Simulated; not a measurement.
Reactions of CH8BNOSi, SMILES `BN[SiH2]CO`.

Calculated with an electronic-structure code (gas phase, PBE0-D4/def2-TZVP geometries, no zero-point term in ΔE). CCSD(T)/CBS is the MP2 limit (def2-TZVPP, def2-QZVPP) plus CCSD(T) − MP2 in def2-TZVPP, frozen cores. This one scheme is used for every species. DFT in def2-TZVPP. For Br, Se outer-core shells are correlated without core-valence functions, which leaves a few kJ/mol of doubt a bond. Scalar relativity is left out up to krypton. Each species was taken in one conformer, which may not be the lowest.

```json
{"reaction": "`BN[SiH2]CO` + HBr → `OC[SiH2]Br` + `BN`", "CCSD(T)/CBS(def2) (eV)": "-0.62"}
{"reaction": "`BN[SiH2]CO` + H₂O → `OC[SiH2]O` + `BN`", "CCSD(T)/CBS(def2) (eV)": "?"}
{"reaction": "`BN[SiH2]CO` + `OBS` → `OBSCO` + `BN[SiH3]`", "CCSD(T)/CBS(def2) (eV)": "0.20"}
{"reaction": "`BN[SiH2]CO` + `COC(O)(F)F` → `BN[SiH2]OC` + `OCC(O)(F)F`", "CCSD(T)/CBS(def2) (eV)": "-1.30"}
{"reaction": "`BN[SiH2]CO` + `B1C=C1` → `BB1C=C1` + `N[SiH2]CO`", "CCSD(T)/CBS(def2) (eV)": "1.31"}
{"reaction": "`BN[SiH2]CO` + `C[O][AlH][Cl]` → `OC[SiH2]Cl` + `B[NH][AlH][O]C`", "CCSD(T)/CBS(def2) (eV)": "0.40"}
{"reaction": "`BN[SiH2]CO` + `CNC` → `CN(C)CO` + `BN[SiH3]`", "CCSD(T)/CBS(def2) (eV)": "?"}
{"reaction": "`BN[SiH2]CO` + `CCBO` → `BCCBO` + `N[SiH2]CO`", "CCSD(T)/CBS(def2) (eV)": "?"}
{"reaction": "`BN[SiH2]CO` + H₂Se → `OC[SiH2][SeH]` + `BN`", "CCSD(T)/CBS(def2) (eV)": "-0.23"}
{"reaction": "`BN[SiH2]CO` + `[NH2][AlH2]` → `B[NH][AlH2]` + `N[SiH2]CO`", "CCSD(T)/CBS(def2) (eV)": "0.07"}
```

Fill in the missing values. (Estimate.)

Computed: `BN[SiH2]CO` + H₂O → `OC[SiH2]O` + `BN`: -0.47 eV; `BN[SiH2]CO` + `CNC` → `CN(C)CO` + `BN[SiH3]`: +0.06 eV; `BN[SiH2]CO` + `CCBO` → `BCCBO` + `N[SiH2]CO`: +1.42 eV.

Largest T1 diagnostic: 0.013, for `OBS`.

Wall times of runs on species here (2 to 14 atoms): PBE0-D4/def2-TZVPP single point (26 runs), 0.2 to 5.5 s each; MP2/def2-QZVPP single point (20 runs), 4.2 to 42 s each; PBE0-D4/def2-TZVP relaxation (26 runs), 0.8 to 57 s each; CCSD(T)/def2-TZVPP single point (26 runs), 0.3 s to 7.9 min each. They ran on 2 to 4 threads of various AMD EPYC, Arm Neoverse and Intel Xeon processors (where recorded). Some hosts were shared, so the times are rough. The program was a development build.
